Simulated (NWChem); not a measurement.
System: AlH₃SCl₂; SMILES of its parts S.[Cl][AlH][Cl]

```xyz
7

Al     0.2988     0.2299     0.6849
H      0.1139     0.1322     2.2436
Cl    -0.2910     2.0075    -0.3379
Cl     1.9058    -0.8610    -0.2085
S     -1.6868    -1.2144    -0.0647
H     -1.4380    -1.1884    -1.3912
H     -1.1460    -2.4404     0.1028
```
Atoms are numbered in this order, from 1.

Level: B3LYP/6-31G* (spherical d) (NWChem), optimised geometry, unscaled harmonic frequencies. B3LYP is NWChem's, with the RPA form of VWN correlation.

| frequency (cm⁻¹) | IR intensity (km/mol) |
|---|---|
| 86 | 4.2 |
| 110 | 15.0 |
| 123 | 7.4 |
| 164 | 7.7 |
| 230 | 45.1 |
| 437 | 47.4 |
| 478 | 9.5 |
| 495 | 91.9 |
| 541 | 50.0 |
| 620 | 171.4 |
| 660 | 257.4 |
| 1245 | 0.3 |
| 1993 | 160.4 |
| 2689 | 0.7 |
| 2708 | 0.9 |

| Quantity | Value |
|---|---|
| zero-point energy | 18.0 kcal/mol |
| thermal correction to the enthalpy at 298.15 K (with zero-point energy) | 23.2 kcal/mol |
| heat capacity Cv | 22.7 cal/(mol K) |
| entropy at 298.15 K and 1 atm (symmetry number 1) | 87.2 cal/(mol K) |
| dipole moment | 4.71 D |

Rigid rotor and harmonic oscillator; modes under 100 cm⁻¹ make the entropy uncertain.
